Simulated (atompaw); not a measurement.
# Scattering properties, PAW (atompaw) potential for cerium (Ce)

- Element: Ce (Z = 58)
- Generator: atompaw 4.2.0.5
- Type: PAW
- Functional: LDA (PW92)
- Relativity: scalar-relativistic
- Frozen core: [Kr] 4d10 5s2
- Valence charge: 10
- Reference configuration: 4f1 5p6 5d0 6s0 6p0 (charge +3)
- Partial waves: 6s (bound, empty): rc 3.00 bohr; 6s channel at 2.55 Ry: rc 3.00 bohr; 5p (bound): rc 2.50 bohr; 6p (bound, empty): rc 3.00 bohr; 5d (bound, empty): rc 3.00 bohr; 5d channel at -1.45 Ry: rc 3.00 bohr; 4f (bound): rc 1.05 bohr; 4f channel at -1.65 Ry: rc 1.05 bohr
- Local potential: bessel scheme, radius 3.00 bohr
- Core correction: smooth core density matched at 1.65 bohr
- Augmentation charge: sinc compensation charge, radius 2.85 bohr; PAW radius 3.00 bohr; waves and projectors: custom polynom2 7 10 vanderbiltortho

The phase is arctan(r·u′/u) with u = r·R(r), unwrapped; energies in Ry, scanned from -5 to 5 Ry. A pole is an energy at which the radial function vanishes at the test radius. The pseudo phase is shifted by a multiple of π to meet the all-electron one at the reference energy, and phase errors are pseudo minus all-electron; the curves can meet again beyond the range given. Levels narrower than the energy grid can be missing from the lists of poles.

Task: For each channel, where are the poles, and over which energies does the pseudopotential scatter like the atom?

Result:

```json
{"channel": "s", "radius (bohr)": "3.01", "reference energy (Ry)": "-1.52", "poles, all-electron": "-4.62, 1.08", "poles, pseudo": "0.96, 1.98", "unbroken range about the reference energy with phases within 0.05 rad": "-4.1 to 1.9", "phase error 1 Ry above the reference energy (rad)": "-0.013"}
{"channel": "p", "radius (bohr)": "3.01", "reference energy (Ry)": "-1.17", "poles, all-electron": "-3.20, 2.29", "poles, pseudo": "-3.20, 1.26", "unbroken range about the reference energy with phases within 0.05 rad": "below 1.1", "phase error 1 Ry above the reference energy (rad)": "+0.035"}
{"channel": "d", "radius (bohr)": "3.01", "reference energy (Ry)": "-1.75", "poles, all-electron": "-1.10, 4.42", "poles, pseudo": "-1.10", "unbroken range about the reference energy with phases within 0.05 rad": "below 0.8", "phase error 1 Ry above the reference energy (rad)": "+0.000"}
{"channel": "f", "radius (bohr)": "3.01", "reference energy (Ry)": "-2.13", "poles, all-electron": "-2.09, 1.51", "poles, pseudo": "-2.09, 1.80", "unbroken range about the reference energy with phases within 0.05 rad": "below -0.3", "phase error 1 Ry above the reference energy (rad)": "+0.001"}
```

A Bessel basis up to 400 Ry misses an occupied level by 1.19 Ry, so cutoffs and ghosts were not judged.

Phases in the s channel:

| E (Ry) | all-electron | pseudo |
| --- | --- | --- |
| -5.00 | 1.254 | -1.764 |
| -4.52 | -1.660 | -1.782 |
| -4.04 | -1.763 | -1.805 |
| -3.56 | -1.811 | -1.837 |
| -3.08 | -1.867 | -1.885 |
| -2.60 | -1.954 | -1.966 |
| -2.12 | -2.126 | -2.134 |
| -1.64 | -2.615 | -2.616 |
| -1.16 | -3.769 | -3.778 |
| -0.68 | -4.337 | -4.350 |
| -0.20 | -4.530 | -4.543 |
| 0.28 | -4.624 | -4.636 |
| 0.76 | -4.682 | -4.694 |
| 1.24 | -4.726 | -4.737 |
| 1.72 | -4.763 | -4.779 |
| 2.20 | -4.800 | -7.938 |
| 2.68 | -4.841 | -7.983 |
| 3.16 | -4.897 | -8.035 |
| 3.64 | -4.985 | -8.116 |
| 4.12 | -5.173 | -8.285 |
| 4.60 | -5.792 | -8.879 |

Time and hardware: the atompaw run behind this needed 19 s of wall time on one thread (processor not recorded).
